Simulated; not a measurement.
input.yaml

```yaml
crystal:
  periodic: [false, false, false]
  atoms:
    - { symbol: Al, position_ang: [-0.017722, -0.442141, -0.091393] }
    - { symbol: C, position_ang: [-0.066096, -0.017412, 2.053712] }
    - { symbol: H, position_ang: [-0.992987, -0.202892, 2.620671] }
    - { symbol: H, position_ang: [0.804161, -0.222606, 2.698865] }
    - { symbol: H, position_ang: [-0.040582, 1.069461, 1.837934] }
    - { symbol: C, position_ang: [1.77394, -0.017811, -0.793413] }
    - { symbol: H, position_ang: [1.932973, -0.426617, -1.806594] }
    - { symbol: H, position_ang: [1.932153, 1.0741, -0.85935] }
    - { symbol: H, position_ang: [2.570098, -0.425026, -0.146127] }
    - { symbol: C, position_ang: [-1.799482, -0.082969, -0.852376] }
    - { symbol: H, position_ang: [-2.601577, -0.510976, -0.226223] }
    - { symbol: H, position_ang: [-1.991146, 1.00256, -0.933255] }
    - { symbol: H, position_ang: [-1.91292, -0.505101, -1.866221] }
    - { symbol: H, position_ang: [0.004668, -2.090022, 0.582081] }
    - { symbol: H, position_ang: [-0.023679, -1.346348, 1.33589] }
basis:
  gaussian: { orbitals: "6-31G*" }
hamiltonian:
  xc: blyp
  dispersion: d4
md:
  timestep: 0.5
  n_steps: 200
  ensemble: nve
  temperature: 100.0
  initial_velocities: maxwell_boltzmann
  seed: 2114
```

Launched with:

```bash
$ dft run input.yaml --threads 2 --pin off --max-ram 3072MiB --backend cpu --events-out ev --progress --plain --runs-dir out
```

Hardware: 2 threads of Arm Neoverse N1, with other jobs on the host.

Question: Roughly how long does this run take, and how much memory?

Answer: 9.7 min, with a peak of 0.14 GiB, for 201 ionic steps.
